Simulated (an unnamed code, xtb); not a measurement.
**ClH3Si3+: which of two structures lies lower**

Structure I is the doublet with the links of `Cl[Si]1[SiH+][SiH2]1` and structure II is a doublet given by its coordinates. Both are isolated ions in the gas phase, relaxed with PBE0-D3(BJ)/def2-SVP.

I (Å):

```xyz
7

Cl   -0.2646   -2.8747   -2.7152
Si   -1.0617   -1.8606   -1.1869
Si   -2.0801   -0.0381   -0.4770
Si   -1.5691   -1.7538    1.0875
H    -2.6745    1.3067   -0.7254
H    -0.4614   -1.5182    2.0551
H    -2.6881   -2.5881    1.6076
```

II (Å):

```xyz
7

Cl    0.8685   -1.3639   -0.2797
Si   -2.6594   -0.3973   -0.3792
Si   -2.6447   -2.5779   -1.0375
Si   -0.7793   -2.3914    0.2737
H    -1.5986    0.5971   -0.7031
H    -3.8736    0.1875    0.2526
H    -0.5434   -3.1638    1.5216
```

Close contacts (Å): Cl1–Si4 2.02, Si2–Si3 2.28, Si2–Si4 2.82, Si3–Si4 2.29, Si2–H5 1.49, Si2–H6 1.49, Si4–H7 1.49.

**Question.** Estimate which is lower in electronic energy at CCSD(T)/def2-SVP, and by roughly how much.

**Answer.** The CCSD(T)/def2-SVP calculation puts structure II lower, by 6.57 kJ/mol.

How the difference moves with the method:

| level | geometry | E(II) − E(I) (kJ/mol) | departure from the last row (kJ/mol) | job, with rough time for the two |
| --- | --- | --- | --- | --- |
| PBE0-D3(BJ)/def2-SVP | PBE0-D3(BJ)/def2-SVP | +3.86 | +10.43 | optimisation, 82 s |
| HF/def2-SVP | PBE0-D3(BJ)/def2-SVP | −4.93 | +1.65 | part of the CCSD(T) run |
| MP2/def2-SVP | PBE0-D3(BJ)/def2-SVP | +10.93 | +17.50 | part of the CCSD(T) run |
| CCSD(T)/def2-SVP | PBE0-D3(BJ)/def2-SVP | −6.57 |  | single point, 16 s |

PBE0-D3(BJ)/def2-SVP, MP2/def2-SVP put the two in the other order. The largest departure from CCSD(T)/def2-SVP is that of MP2/def2-SVP, 17.50 kJ/mol. Levels run at GFN2-xTB geometries aren't shown.

With harmonic frequencies from PBE0-D3(BJ)/def2-SVP (ideal gas, rigid rotor, one conformer each, 298.15 K, 1 atm): on the last row, ΔE + ΔZPE = −6.26, ΔH = −6.13, ΔG = −6.56 kJ/mol.

Open shells are spin-unrestricted, with notable spin contamination under HF/def2-SVP, MP2/def2-SVP, CCSD(T)/def2-SVP. The correlated steps freeze 20 core orbitals. Mirror images aren't counted in ΔG. Run with the unnamed code; the last row on 2 threads of AMD EPYC 7R43 64-Core Processor (Zen 3) on a shared host.

Timing: 12 timed runs behind this (inputs of 7 atoms), on 2 threads of AMD EPYC 7R43 (Zen 3). The machines were shared, so the times are rough. The unnamed code was a development build.
